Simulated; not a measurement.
Process, species as SMILES: [Cl][Tl] → [Cl][Tl] as doublet, charge +1 + e-

Wanted: adiabatic ionisation energy (electronic), in eV. Conventions: 6-31G* and kin with 6d, 5d where marked; LANL2DZ with its own core potentials from Na on; spin-orbit terms left out; def2 sets with scalar-relativistic core potentials past Kr; UHF or UKS for open shells. First-principles rows: single points at B3LYP-D3(BJ) geometries. The spin state of an ion or metal species was assumed, not searched.

```json
[
 {"species": "[Cl][Tl]", "coefficient": "-1", "E at B3LYP/6-31G* with LANL2DZ past Ar, Eh": "-511.88263", "E at wB97X-V/def2-TZVPD, Eh": "-632.70815"},
 {"species": "[Cl][Tl] as doublet, charge +1", "coefficient": "+1", "E at B3LYP/6-31G* with LANL2DZ past Ar, Eh": "-511.53940", "E at wB97X-V/def2-TZVPD, Eh": "-632.34955"}
]
```

 1 Eh = 27.2114 eV.

### Question
Compute it at each level from the table.

### Answer

- B3LYP/6-31G* with LANL2DZ past Ar: the sum of coefficient times E is 0.34323 Eh, or 9.340 eV. Result: 9.34 eV.
- wB97X-V/def2-TZVPD: the sum of coefficient times E is 0.35860 Eh, or 9.758 eV. Result: 9.76 eV.
